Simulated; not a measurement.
Reactions of C$_{2}$H$_{8}$S$_{2}$Si, SMILES `CSCS[SiH3]`.

Calculated with an electronic-structure code (gas phase, PBE0-D4/def2-TZVP geometries, no zero-point term in ΔE). CCSD(T)/CBS adds triple-zeta CCSD(T) − MP2 to the extrapolated MP2 energy (def2 sets, frozen cores). This one scheme is used for every species. Functionals use def2-TZVPP. def2 core potentials past Kr. For Br, In, Mg, Se outer-core shells are correlated without core-valence functions, which leaves a few kJ/mol of doubt a bond. Scalar relativity is left out up to krypton. Each species was taken in one conformer, which may not be the lowest.

```json
{"reaction": "`CSCS[SiH3]` + `N[SiH2][SeH]` → `N[SiH2][Se][SiH3]` + `CSCS`", "CCSD(T)/CBS(def2) (kJ/mol)": "-9"}
{"reaction": "`CSCS[SiH3]` + H–F → `FCS[SiH3]` + CH₃SH", "CCSD(T)/CBS(def2) (kJ/mol)": "?"}
{"reaction": "`CSCS[SiH3]` + CH₃OH → `COCSC` + `[SiH3]S`", "CCSD(T)/CBS(def2) (kJ/mol)": "19"}
{"reaction": "`CSCS[SiH3]` + `[OH][InH][Br]` → `[SiH3][O][InH][Br]` + `CSCS`", "CCSD(T)/CBS(def2) (kJ/mol)": "-49"}
{"reaction": "`CSCS[SiH3]` + `NC[SeH]` → `NC[Se][SiH3]` + `CSCS`", "CCSD(T)/CBS(def2) (kJ/mol)": "-11"}
{"reaction": "`CSCS[SiH3]` + H₂O → `CSCO` + `[SiH3]S`", "CCSD(T)/CBS(def2) (kJ/mol)": "38"}
{"reaction": "`CSCS[SiH3]` + `[OH][Mg][F]` → `[F][Mg][O][SiH3]` + `CSCS`", "CCSD(T)/CBS(def2) (kJ/mol)": "-63"}
{"reaction": "`CSCS[SiH3]` + `C#C[SiH2]S` → `C#C[SiH2]S[SiH3]` + `CSCS`", "CCSD(T)/CBS(def2) (kJ/mol)": "?"}
{"reaction": "`CSCS[SiH3]` + `[MgH][Br]` → `[CH3][Mg][Br]` + `[SiH3]SCS`", "CCSD(T)/CBS(def2) (kJ/mol)": "?"}
{"reaction": "`CSCS[SiH3]` + `[BH2][AlH][OH]` → `[BH2][AlH][O][SiH3]` + `CSCS`", "CCSD(T)/CBS(def2) (kJ/mol)": "-48"}
```

Q: Fill in the missing values. (Estimate.)

A: the program gave: `CSCS[SiH3]` + H–F → `FCS[SiH3]` + CH₃SH: +57.9 kJ/mol; `CSCS[SiH3]` + `C#C[SiH2]S` → `C#C[SiH2]S[SiH3]` + `CSCS`: -6.8 kJ/mol; `CSCS[SiH3]` + `[MgH][Br]` → `[CH3][Mg][Br]` + `[SiH3]SCS`: -33.4 kJ/mol.

Largest T1 diagnostic: 0.014, for `[OH][InH][Br]`.

Wall-clock times of runs on species here (2 to 13 atoms): PBE0-D4/def2-TZVPP single point (25 runs), 0.15 to 6 s each; PBE0-D4/def2-TZVP relaxation (25 runs), 0.76 s to 2.7 min each; CCSD(T)/def2-TZVPP single point (25 runs), 0.25 s to 7.9 min each; PBE0-D4/def2-TZVP vibrational analysis (23 runs), 0.8 s to 3.7 min each. They ran on 2 to 4 threads of various AMD EPYC, Arm Neoverse and Intel Xeon processors (where recorded). Some hosts were shared, so the times are rough. The program was a development build.
